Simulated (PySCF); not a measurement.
C3H8O3Si2.
SMILES with atom numbers: `[CH3:1][Si@H:2]1[O:3][CH2:4][C:5](=[O:6])[O:7][SiH2:8]1`

Cartesian coordinates in Å at the GFN2-xTB level; atoms count from 1:
```xyz
16
C3H8O3Si2 angstrom
C      2.3687   -1.0629    0.3141
Si     0.8363   -0.4267   -0.5927
O     -0.3944   -1.0892    0.2678
C     -1.7415   -0.7566    0.1744
C     -2.1099    0.6762    0.5693
O     -3.1774    0.9215    1.0599
O     -1.2337    1.6252    0.3171
Si     0.2405    1.7962   -0.4366
H      3.2626   -0.7892   -0.2350
H      2.3499   -2.1447    0.3984
H      2.4547   -0.6545    1.3162
H      0.7852   -0.9692   -1.9684
H     -2.1051   -0.8938   -0.8545
H     -2.3055   -1.4291    0.8279
H      0.8934    2.7093    0.4994
H     -0.1315    2.4965   -1.6689
```

Definitions: NICS(0) = −σiso at the ring centroid; NICS(1) = −σiso and NICS(1)zz = −σzz at ±1 Å along the ring normal z. Level: GIAO PBE0/pcSseg-1 (PySCF, non-relativistic, gas phase) on the GFN2-xTB geometry, one conformer.

Ring bond lengths (Å), with Mayer bond orders in brackets: Si2–O3 1.641 (0.93), O3–C4 1.391 (0.90), C4–C5 1.531 (0.99), C5–O7 1.316 (1.04), O7–Si8 1.665 (0.80), Si8–Si2 2.307 (0.90).

Q: What do the NICS probes read (ppm)?

A: 
| ring | type | NICS(0) | NICS(1), two faces | NICS(1)zz, two faces | rms pucker (Å) | centre to ring atoms, mean (Å) |
| --- | --- | --- | --- | --- | --- | --- |
| Si2–O3–C4–C5–O7–Si8 | 6-membered ring with 2 O and 2 Si; formal bonds all single | -0.2 | -0.9 / -0.4 | 3.5 / 2.8 | 0.17 | 1.59 |

Q: What can be read from them?

A: 
- Si2–O3–C4–C5–O7–Si8: mean NICS(1)zz 3.2 ppm, deshielded. Si2, C4, Si8 have four or more neighbours, and the NICS criterion for π rings isn't applied.

Q: At the second NICS(1) probe listed for ring Si2–O3–C4–C5–O7–Si8, 1 Å off the ring, how large is the induced field along the normal in 9.4 T applied along it?

A: NICSzz × B0 = 2.8 ppm × 9.4 T = 26 μT, along the applied field.

Q: How shielded are the nuclei of the rings and their hydrogens (means over atoms taken as equivalent)?

A: 
```json
{"atoms": "Si2", "environment": "oxygen-bound silicon", "σ isotropic (ppm)": "366.6"}
{"atoms": "O3", "environment": "silyl ether oxygen", "σ isotropic (ppm)": "314.2"}
{"atoms": "C4", "environment": "sp3 carbon bound to oxygen", "σ isotropic (ppm)": "119.2"}
{"atoms": "C5", "environment": "carbonyl carbon", "σ isotropic (ppm)": "18.9"}
{"atoms": "O7", "environment": "oxygen singly bound to a carbonyl carbon", "σ isotropic (ppm)": "169.2"}
{"atoms": "Si8", "environment": "oxygen-bound silicon", "σ isotropic (ppm)": "372.8"}
{"atoms": "H12", "environment": "Si–H hydrogen", "σ isotropic (ppm)": "26.21"}
{"atoms": "H13", "environment": "methylene hydrogen", "σ isotropic (ppm)": "27.39"}
{"atoms": "H14", "environment": "methylene hydrogen", "σ isotropic (ppm)": "27.06"}
{"atoms": "H15", "environment": "Si–H hydrogen", "σ isotropic (ppm)": "25.96"}
{"atoms": "H16", "environment": "Si–H hydrogen", "σ isotropic (ppm)": "25.97"}
```

Hardware: an Arm Neoverse N1 with one thread, no GPU, shared host with 64 logical CPUs at a one-minute load of 60. Cost: 71 s (with the writing of density and orbital grids), 0.84 GiB resident at most. This is the whole shielding run at PBE0/pcSseg-1, SCF included.
